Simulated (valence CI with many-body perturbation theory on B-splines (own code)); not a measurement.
Values are calculated unless marked as measured or tabulated.
# Tc³⁺: what the settings do

Method: relativistic CI+MBPT: four valence electrons over a frozen Dirac-Fock core [Kr], a basis of 6 s, 6 p, 5 d, 5 f, 1 g functions for each j, with the one-electron correlation potential Σ1, the two-electron term Σ2, the three-electron term Σ3, Breit, model QED; selected CI, second order for the rest, scaled by the run's own slope (own B-spline code, finite nucleus).

No measured spectrum was set against this ion. As an estimate, terms of the open shell hold to 2 to 4 % of their energy, and close levels can change places; different configurations can be misplaced against each other by 1,000 to 8,000 cm⁻¹. Only levels of the ground parity were solved; by the run's estimate the other parity begins above the list, which can be wrong where configurations are misplaced.

The reference run has the lowest level 4d⁴ ⁵D_0 and an ionisation energy of 42.2849 eV. Its largest variational space holds 10654 state functions.

Names give the largest LS component (configuration and term), which can be under half, so a name can repeat, a term be missing and a line seem to break the LS rules; names also repeat where a configuration has a term twice.

Changed runs:
A. QED terms on → off; Davidson tolerance 2e-05 → 0.001
B. box radius (bohr) 17.695 → 11.55
C. correlating orbitals by l 3 3 3 3 1 → 4 2 2 0 3; Breit term on → off
D. box radius (bohr) 17.695 → 1.98 (bad on purpose)

Excitation energies of the reference run in cm⁻¹, and shifts in cm⁻¹:

| Level | Reference | A | B | C |
| --- | --- | --- | --- | --- |
| 4d⁴ ⁵D_1 | 346 | -1.6 | -0.1 | +11 |
| 4d⁴ ⁵D_2 | 949 | -4.0 | -0.4 | +35 |
| 4d⁴ ⁵D_3 | 1726 | -6.6 | -0.5 | +72 |
| 4d⁴ ⁵D_4 | 2625 | -9.3 | -0.3 | +123 |
| 4d⁴ ³P_0 | 15083 | -0.4 | +5.1 | +1242 |
| 4d⁴ ³H_4 | 15172 | -2.9 | -1.3 | +78 |
| 4d⁴ ³H_5 | 15987 | -6.6 | -1.5 | +79 |
| 4d⁴ ³H_6 | 16702 | -9.0 | -1.6 | +103 |
| 4d⁴ ³P_1 | 16873 | -7.2 | +4.7 | +1273 |
| 4d⁴ ³F_3 | 17623 | -5.0 | +1.2 | +669 |
| 4d⁴ ³F_2 | 17869 | -7.2 | +2.2 | +910 |
| 4d⁴ ³F_4 | 18130 | -8.3 | +1.5 | +717 |
| Ionisation energy (eV) | 42.2849 | -0.0035 | -0.00015 | -0.2255 |

Run D: It gave no result. The program said: "index 3 is out of bounds for axis 0 with size 3".

Time and hardware: 5 timed runs behind this (1 unconverged or failed) lasted 0.8 to 76 s of wall time each (median 66 s), on one thread of Intel Xeon Platinum 8375C (Ice Lake). The hosts were shared with other jobs, which can slow a run.
